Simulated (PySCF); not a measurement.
Al(H)2(Cl)(HOMe) (CH6AlClO), SMILES CO.[AlH2][Cl] (of its parts, which are bonded in the computed structure), neutral, multiplicity 1. Atoms are numbered in the order given.

```xyz
10

Al     1.0569     0.1614     0.3534
H      1.0013     0.6130     1.8806
H      2.2890     0.5522    -0.5756
Cl     0.0595    -1.7045    -0.0363
C     -1.6569     1.4073    -0.0967
O     -0.2705     1.3581    -0.4854
H     -1.7850     2.0228     0.8065
H     -1.9439     0.3688     0.1091
H     -2.2572     1.7991    -0.9291
H      0.0497     2.2141    -0.8062
```
Charge 0, spin multiplicity 1.

Geometry optimised at r2SCAN-D4/def2-SVP. The structure was generated by enumeration; whether it is a known compound was not checked.

Computed with PySCF with TDDFT-PBE/def2-SVPD.

Vertical excitations. 

Computed lowest excited states:
| state | energy (eV) | λ (nm) | f | main pairs |
|---|---|---|---|---|
| S1 | 4.88 | 254 | 0.001 | HOMO→LUMO 100 % |
| S2 | 5.77 | 215 | 0.036 | HOMO−1→LUMO 98 % |
| S3 | 5.94 | 209 | 0.003 | HOMO−2→LUMO 99 % |
| S4 | 6.07 | 204 | 0.001 | HOMO→LUMO+1 97 % |
| S5 | 6.25 | 198 | 0.010 | HOMO−3→LUMO 97 % |
| S6 | 6.50 | 191 | 0.025 | HOMO→LUMO+2 94 % |
| S7 | 6.78 | 183 | 0.006 | HOMO→LUMO+3 91 % |
| S8 | 6.90 | 180 | 0.021 | HOMO−1→LUMO+1 97 % |
| S9 | 7.04 | 176 | 0.031 | HOMO→LUMO+4 98 % |
| S10 | 7.14 | 174 | 0.020 | HOMO−2→LUMO+1 98 % |
| T1 | 4.78 | 260 | 0 | HOMO→LUMO 99 % |
| T2 | 5.62 | 221 | 0 | HOMO−1→LUMO 100 % |
| T3 | 5.85 | 212 | 0 | HOMO−2→LUMO 74 %, HOMO→LUMO+1 23 % |
| T4 | 5.91 | 210 | 0 | HOMO→LUMO+1 69 %, HOMO−2→LUMO 25 % |
Triplets are in the Tamm–Dancoff approximation, which puts them higher than full response would, so one can lie above its singlet here.
